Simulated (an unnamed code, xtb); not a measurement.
## Two structures of C2H2Al2B−

We compare X, a singlet given by its coordinates, with Y, a singlet given by its coordinates. Both are isolated ions in the gas phase, relaxed with B3LYP-D3(BJ)/def2-SVPD.

X (Å):

```yaml
atoms:
  - { symbol: C, position_ang: [-0.1956, 0.0444, 1.4489] }
  - { symbol: C, position_ang: [-1.0322, 0.0168, 0.2808] }
  - { symbol: Al, position_ang: [-1.8791, -1.7242, -0.4697] }
  - { symbol: Al, position_ang: [0.5897, -1.5831, 0.6762] }
  - { symbol: B, position_ang: [-1.1502, 1.1501, 1.2229] }
  - { symbol: H, position_ang: [-1.7000, 2.1505, 1.5841] }
  - { symbol: H, position_ang: [2.0437, -1.1181, 0.0622] }
```

Close contacts (Å): C1–C2 1.44, C1–Al4 1.97, C1–B5 1.48, C2–Al3 2.08, C2–B5 1.48, Al3–Al4 2.73, Al4–H7 1.65, B5–H6 1.20.

Y (Å):

```
atom    x (Å)    y (Å)    z (Å)
   C   0.4191   3.2179  -0.6651
   C  -1.6127   1.8182  -1.7572
  Al   0.4850   1.3068  -1.1840
  Al  -1.5252   0.0874  -2.2176
   B  -0.8679   2.9259  -1.1885
   H   1.0938   3.9433  -0.2287
   H  -2.1416  -1.2495  -2.8074
```

Close contacts (Å): C1–Al3 1.98, C1–B5 1.42, C2–Al3 2.23, C2–Al4 1.79, C2–B5 1.45, Al3–Al4 2.57, Al3–B5 2.11, C1–H6 1.08, Al4–H7 1.59.

Estimate which is lower in electronic energy at CCSD(T)/def2-SVPD + ΔMP2/def2-TZVPPD, and by roughly how much.

The CCSD(T)/def2-SVPD + ΔMP2/def2-TZVPPD calculation puts structure Y lower, by 28.1 kJ/mol.

How the difference moves with the method:

```tsv
level	geometry	E(Y) − E(X) (kJ/mol)	departure from the last row (kJ/mol)	job, with rough time for the two
B3LYP-D3(BJ)/def2-SVPD	B3LYP-D3(BJ)/def2-SVPD	−11.6	+16.5	optimisation, 58 s
HF/def2-SVPD	B3LYP-D3(BJ)/def2-SVPD	+48.9	+77.0	part of the CCSD(T) run
MP2/def2-SVPD	B3LYP-D3(BJ)/def2-SVPD	−56.9	−28.8	part of the CCSD(T) run
CCSD(T)/def2-SVPD	B3LYP-D3(BJ)/def2-SVPD	−26.2	+1.8	single point
CCSD(T)/def2-SVPD + ΔMP2/def2-TZVPPD	B3LYP-D3(BJ)/def2-SVPD	−28.1		single point, 35 s
```

HF/def2-SVPD puts the two in the other order. The largest departure from CCSD(T)/def2-SVPD + ΔMP2/def2-TZVPPD is that of HF/def2-SVPD, 77.0 kJ/mol. Levels run at GFN2-xTB geometries aren't shown. The last row adds to CCSD(T) the change of the MP2 difference between the two basis sets, here −1.8 kJ/mol.

With harmonic frequencies from B3LYP-D3(BJ)/def2-SVPD (ideal gas, rigid rotor, one conformer each, 400 K, 1 atm): the zero-point term adds +4.1 kJ/mol; ΔH is −23.7 and ΔG −24.1 kJ/mol.

The T1 diagnostic of structures X and Y is large, so the coupled-cluster value is less sure. The correlated steps freeze 13 core orbitals. Mirror images aren't counted in ΔG. Codes used: unnamed code; the last row on 2 threads of Arm Neoverse V1 on a shared host.
